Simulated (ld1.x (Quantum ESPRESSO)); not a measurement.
# Scattering properties, PAW potential for vanadium

| Item | Value |
| --- | --- |
| Element | V |
| Generator | ld1.x (Quantum ESPRESSO) 7.5 |
| Type | PAW |
| Functional | PBE |
| Relativity | non-relativistic |
| Frozen core | [Ar] |
| Valence charge | 5 |
| Reference configuration | 3d3 4s0 4p0 (charge +2) |
| Partial waves | 4s (bound, empty): rcut 1.40, rcutus 1.90 bohr; 4s channel at -0.7 Ry: rcut 1.40, rcutus 1.90 bohr; 4p (bound, empty): rcut 1.90, rcutus 2.60 bohr; 4p channel at 2.1 Ry: rcut 1.90, rcutus 2.60 bohr; 3d (bound): rcut 1.10, rcutus 1.45 bohr; 3d channel at 0.85 Ry: rcut 1.10, rcutus 1.45 bohr |
| Local potential | all-electron potential smoothed inside 2.20 bohr (lloc = -1) |
| Core correction | a·sin(br)/r model core inside 0.90 bohr |
| Augmentation charge | PSQ, inside the norm-conserving radii |

The phase is arctan(r·u′/u) with u = r·R(r), unwrapped; energies in Ry, scanned from -4 to 5 Ry. A pole is an energy at which the radial function vanishes at the test radius. The pseudo phase is shifted by a multiple of π to meet the all-electron one at the reference energy, and phase errors are pseudo minus all-electron; the curves can meet again beyond the range given. Levels narrower than the energy grid can be missing from the lists of poles.

```json
{"channel": "s", "radius (bohr)": "2.85", "reference energy (Ry)": "-1.30", "poles, all-electron": "0.27", "poles, pseudo": "0.27", "unbroken range about the reference energy with phases within 0.05 rad": "below 3.3", "phase error 1 Ry above the reference energy (rad)": "+0.000"}
{"channel": "p", "radius (bohr)": "2.85", "reference energy (Ry)": "-0.95", "poles, all-electron": "1.10", "poles, pseudo": "1.09", "unbroken range about the reference energy with phases within 0.05 rad": "below 3.4", "phase error 1 Ry above the reference energy (rad)": "-0.002"}
{"channel": "d", "radius (bohr)": "2.85", "reference energy (Ry)": "-1.58", "poles, all-electron": "-1.45, 2.48", "poles, pseudo": "-1.45, 2.49", "unbroken range about the reference energy with phases within 0.05 rad": "below 5.0", "phase error 1 Ry above the reference energy (rad)": "+0.000"}
```

Note: ghost state, extra bound levels that the all-electron valence spectrum of the same l lacks: s at -82.1 eV. A true bound ghost makes a file unfit for plane-wave use.

Phases in the p channel:

```tsv
E (Ry)	all-electron	pseudo
-4.00	1.368	1.352
-3.76	1.352	1.341
-3.52	1.337	1.328
-3.28	1.320	1.314
-3.04	1.302	1.296
-2.80	1.279	1.275
-2.56	1.252	1.248
-2.32	1.217	1.213
-2.08	1.170	1.167
-1.84	1.103	1.100
-1.60	1.001	0.999
-1.36	0.830	0.829
-1.12	0.511	0.511
-0.88	-0.061	-0.061
-0.64	-0.679	-0.681
-0.40	-1.048	-1.050
-0.16	-1.244	-1.246
0.08	-1.359	-1.361
0.32	-1.434	-1.436
0.56	-1.488	-1.490
0.80	-1.530	-1.531
1.04	-1.564	-1.565
1.28	-1.593	-1.594
1.52	-1.620	-1.620
1.76	-1.646	-1.646
2.00	-1.671	-1.671
2.24	-1.699	-1.699
2.48	-1.729	-1.730
2.72	-1.765	-1.767
2.96	-1.809	-1.816
3.20	-1.868	-1.886
3.44	-1.953	-2.003
3.68	-2.090	-2.246
3.92	-2.339	-2.896
4.16	-2.830	-3.886
4.40	-3.526	-4.325
4.64	-4.001	-4.506
4.88	-4.241	-4.608
```

Cost: the calculation behind this needed 1.3 s of wall time on one thread (processor not recorded).
